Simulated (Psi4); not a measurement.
Here is a job for Psi4.
```
memory 2 GB

molecule mol {
1 3
  Cl   -0.000000   -0.000000   -0.463141
  O     0.000000    0.000000    0.984174
}

set basis def2-sv(p)
set reference uks

energy('tpss')
print_variables()
```

Problem. What does this run give for the total energy, nuclear repulsion energy, number of basis functions?

Solution. 
```yaml
total_energy: -534.7234 Eh
nuclear_repulsion_energy: 49.7253 Eh
number_of_basis_functions: 32
```

These values belong to the state on which the SCF converged, which isn't shown to be the lowest.
